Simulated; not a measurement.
`[CH3][In]([F])[Cl]` + CH₃OH → `C[O][In]([CH3])[F]` + HCl  (ligand exchange at the In–Cl bond)

Isolated molecules relaxed with PBE0-D4/def2-TZVP; ΔE leaves out vibrations. CCSD(T)/CBS is the MP2 limit (def2-TZVPP, def2-QZVPP) plus CCSD(T) − MP2 in def2-TZVPP, frozen cores. This one scheme is used for every species. Functionals use def2-TZVPP. HSE06 is defined as in plane-wave codes. def2 core potentials past Kr. For In outer-core shells are correlated without core-valence functions, which leaves a few kJ/mol of doubt a bond. One conformer a species, not always the lowest.

**Question.** Is it downhill or uphill in electronic energy at CCSD(T)/CBS, and by how much? (Best estimate.)

**Answer.** The program gave: Uphill: ΔE = +0.90 eV.

**Question.** What do these levels give: r2SCANh-D4, PBE0, r2SCAN0, HSE06, SCS-MP2/def2-TZVPP, MP2/CBS(def2)? (Estimate.)

**Answer.** The calculation gave: r2SCANh-D4 0.98, PBE0 1.02, r2SCAN0 1.03, HSE06 1.02, SCS-MP2/def2-TZVPP 0.91, MP2/CBS(def2) 0.91 eV.

Largest T1 diagnostic among the species: 0.016.

From PBE to PBE0 (25 % exact exchange), in def2-TZVPP and without D4, ΔE moves by +0.10 eV. In def2-TZVPP, CCSD(T) changes the Hartree–Fock value by −0.29 eV (the triples alone add −0.04 eV) and MP2 changes it by −0.28 eV.

Wall-clock times of runs on species here (2 to 11 atoms): PBE0-D4/def2-TZVPP single point (4 runs), 0.2 to 3.1 s each; PBE0-D4/def2-TZVP vibrational analysis (4 runs), 1.5 s to 2.9 min each. They ran on 2 to 4 threads of Arm Neoverse V2 (where recorded). Some hosts were shared, so the times are rough. The program was a development build.
